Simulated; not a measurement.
Results at the PBE0-D4/def2-TZVP geometry: HOMO energy (PBE0/def2-TZVPP) -7.53 eV; LUMO energy (ωB97M-V/def2-TZVPP) 1.41 eV; HOMO–LUMO gap (PBE/def2-TZVPP) 5.38 eV.

Each molecule was computed in one conformer, which needn't be the lowest.

**Question.** Which molecule gave them?
A. `[F][SnH2][AsH2]`
B. `O=C1N[SiH2]1`
C. `C=N[CH](F)[GeH3]`
D. `N[SiH](F)[CH2][AlH2]`

**Answer.** D. The others give `C=N[CH](F)[GeH3]`: -7.88, 1.13, 4.33; `[F][SnH2][AsH2]`: -7.81, 0.79, 5.05; `O=C1N[SiH2]1`: -6.86, 0.66, 3.71.

Wall times of runs on species here: PBE0-D4/def2-TZVP vibrational analysis (2 runs), 60 s to 2.9 min each. They ran on 2 threads of Arm Neoverse V2 or Intel Xeon Platinum 8259CL. Shared hosts; development build.
